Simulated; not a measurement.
Lr2+, configuration [Rn] 5f14 7s1 (the NIST ground configuration). All-electron calculation, scalar-relativistic Kohn-Sham, PBE, spin-unpolarised, spherical densities, finite nucleus; Fermi nuclear charge, rms radius 5.95 fm (estimated from 0.836 A^(1/3) + 0.57 fm). Program: a radial shooting solver on a logarithmic mesh with Libxc functionals.

Radial electron density D(r) = 4 pi r^2 rho(r):

```
   r/bohr * D(r) (the largest magnitude, 209, reaches the edge; | marks zero)
 0.002735 |                            *
 0.003183 |                               *
 0.003736 |                                  *
 0.004349 |                                    *
 0.005104 |                                       *
 0.005989 |                                        *
 0.006973 |                                        *
 0.008182 |                                       *
 0.009526 |                                      *
  0.01118 |                                    *
  0.01312 |                                  *
  0.01527 |                                  *
  0.01792 |                                    *
  0.02086 |                                        *
  0.02448 |                                              *
  0.02873 |                                                   *
  0.03345 |                                                      *
  0.03925 |                                                      *
  0.04569 |                                                  *
  0.05362 |                                             *
  0.06293 |                                           *
  0.07326 |                                             *
  0.08597 |                                                  *
   0.1009 |                                                     *
   0.1174 |                                                   *
   0.1378 |                                          *
   0.1604 |                                    *
   0.1883 |                                   *
    0.221 |                                       *
   0.2572 |                                        *
   0.3019 |                                 *
   0.3514 |                       *
   0.4124 |                *
   0.4839 |              *
   0.5634 |              *
   0.6611 |             *
   0.7697 |           *
   0.9032 |        *
     1.06 |     *
    1.234 |    *
    1.448 |  *
    1.686 | *
    1.978 |*
    2.322 |*
    2.703 *
    3.172 *
    3.692 *
    4.333 *
    5.085 *
    5.919 *
    6.946 *
    8.087 *
```

D(r) has 5 maxima, at r = 0.00665, 0.0357, 0.102, 0.243, 0.559 bohr, and minima at 0.0143, 0.0629, 0.177, 0.488 bohr, inside which lie 1.81, 10.63, 30.37, 63.26 electrons.

The calculation behind this took 0.26 s (wall time) on one thread (processor not recorded).
